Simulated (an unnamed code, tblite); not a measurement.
Removing and adding an electron: Ge(CF3)2Cl2 (GeC₂Cl₂F₆). Total charge 0; singlet. Geometry: r2SCAN-D4/def2-SVP. The unnamed code, gas phase; energy differences of separate SCF runs; the oxidised species was run as a doublet alone; the reduced species was run as a doublet alone.

```xyz
11

Ge    0.1637    0.3454    0.6412
C    -1.6712   -0.2554    0.1245
F    -2.5594   -0.0004    1.0899
F    -1.6725   -1.5755   -0.1148
F    -2.0674    0.3726   -0.9921
C     1.5058   -0.0945   -0.7728
F     1.1386    0.4535   -1.9410
F     1.5852   -1.4223   -0.9405
F     2.7200    0.3639   -0.4548
Cl    0.7236   -0.6500    2.4453
Cl    0.1335    2.4628    0.9152
```

The xTB rows come from tblite.

```json
{"level": "GFN2-xTB", "−HOMO (eV)": "12.85", "vertical IE (eV)": "15.40", "−LUMO (eV)": "7.25", "vertical EA (eV)": "4.84", "HOMO–LUMO gap (eV)": "5.60", "IE − EA (eV)": "10.56", "remarks": "–"}
{"level": "PBE0-D4/def2-TZVP", "−HOMO (eV)": "9.46", "vertical IE (eV)": "11.30", "−LUMO (eV)": "1.44", "vertical EA (eV)": "-0.39", "HOMO–LUMO gap (eV)": "8.02", "IE − EA (eV)": "11.69", "remarks": "HOMO above zero (-1 doublet)"}
```

Task: Estimate the rows for GFN1-xTB, PBE-D4/def2-TZVP.

Result: 
```
           level  −HOMO (eV)  vertical IE (eV)  −LUMO (eV)  vertical EA (eV)  HOMO–LUMO gap (eV)  IE − EA (eV)                       remarks
        GFN1-xTB       12.90             15.41        6.99              4.27                5.91         11.14                             –
PBE-D4/def2-TZVP        7.94             10.56        2.37             -0.35                5.57         10.91  HOMO above zero (-1 doublet)
```

   A HOMO above zero means that the electron is unbound at that level or that self-interaction error raises the level; the energy of removing that electron tells which. Raw xTB energy differences between charge states are shifted by several eV; the methods need an empirical correction for them. Sets without diffuse functions give affinities that are too small. A negative affinity means that the extra electron isn't bound; its size then hangs on the basis.

Wall-clock times with 11 atoms in the input: PBE-D4/def2-TZVP single point in the unnamed code (3 runs), 8 to 15 s each on 4 threads; PBE0-D4/def2-TZVP single point in the unnamed code (3 runs), 17 to 39 s each on 4 threads. They ran on Arm Neoverse V2. Each time covers all that its run computed. The hosts were shared, so the times are rough. The unnamed code was a development build.
